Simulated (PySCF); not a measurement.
## Ds⁹⁸⁺: ionisation energy

Ds⁹⁸⁺ [Ne] 3s2 (1S) → Ds⁹⁹⁺ [Ne] 3s1 (2S), as a difference of total energies. Calculation: PySCF 2.14, in an even-tempered Gaussian basis (16 s from 44 bohr⁻², ratio 2.5; 10 p from 57 bohr⁻², ratio 2.5; 4 d from 200 bohr⁻², ratio 2.7; 4 f from 310 bohr⁻², ratio 2.7); no relativity, point nucleus. Correlated levels: outer shells: 1s2 frozen; virtual orbitals above 40 to 60 times the deepest correlated orbital energy dropped. The calculations carry no spin-orbit coupling.

| method | ionisation energy (eV) |
| --- | --- |
| UHF | 15573.5 |
| MP2 (outer shells) | 15581.2 |
| SCS-MP2 (outer shells) | 15582.5 |
| CCSD (outer shells) | 15584.6 |
| CCSD(T) (outer shells) | 15584.7 |

How much does correlation contribute at CCSD(T) (outer shells)?

15584.7 − (15573.5) = 11.2 eV, measured against UHF.

The gap to the reference is mostly relativistic.

For comparison: 19100 ± 500 eV (theoretical estimate listed by NIST; NIST Atomic Spectra Database, ionization energies).
